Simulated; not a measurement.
Input (FCI/STO-3G):

Input:
```yaml
crystal:
  periodic: [false, false, false]
  atoms:
    - {symbol: B, position_ang: [-0.96835656, 0.06020399, -0.08290159]}
    - {symbol: N, position_ang: [0.62979045, -0.10333295, -0.00929991]}
    - {symbol: H, position_ang: [-1.26015208, 1.19350843, -0.42878227]}
    - {symbol: H, position_ang: [-1.46944059, -0.21032217, 0.99639791]}
    - {symbol: H, position_ang: [0.81895399, -1.07746645, 0.19117144]}
    - {symbol: H, position_ang: [1.35798315, 0.47421006, 0.66652686]}
    - {symbol: H, position_ang: [0.98590517, 0.04238085, -0.94570660]}
basis:
  gaussian:
    orbitals: STO-3G
total_charge: -1
magnetization: {spin_polarized: false}
correlation: {method: fci, electrons: outside_noble_gas}
```

Output:

```
Functional definition: HF
integrals: 0.00 GiB planned
250 factors; integrals over basis functions are off by at most 4.0e-8 eV
mean field: 0.04 GiB planned
mean field evaluation 1: about -2187.6436 eV, gradient 3.3e1 eV
mean field evaluation 2: about -2187.7594 eV, gradient 3.3e1 eV
mean field evaluation 4: about -2191.5413 eV, gradient 2.9e0 eV
mean field evaluation 8: about -2191.5862 eV, gradient 7.0e-2 eV
mean field -2191.58624674 eV, -80.5393090570 hartree, gradient 2.7e-6 eV, S^2 0.000000; 0 other end points of the search recorded, 0 dependent functions left out; unrestricted orbitals would lower it
mean field evaluation 16: about -2191.8108 eV, gradient 6.0e-1 eV
2 core orbitals not correlated
reference -2191.58624674 eV, -80.5393090570 hartree; 7, 7 occupied and 6, 6 virtual orbitals, 250 factors
configuration interaction: 0.50 GiB planned
state -2195.82435621 eV, -80.6950567075 hartree
Total energy: -2195.82435621 eV, -80.6950567075 hartree
```

It need not be the lowest isomer of its formula. Whether it binds its extra electron was not tested at this geometry.
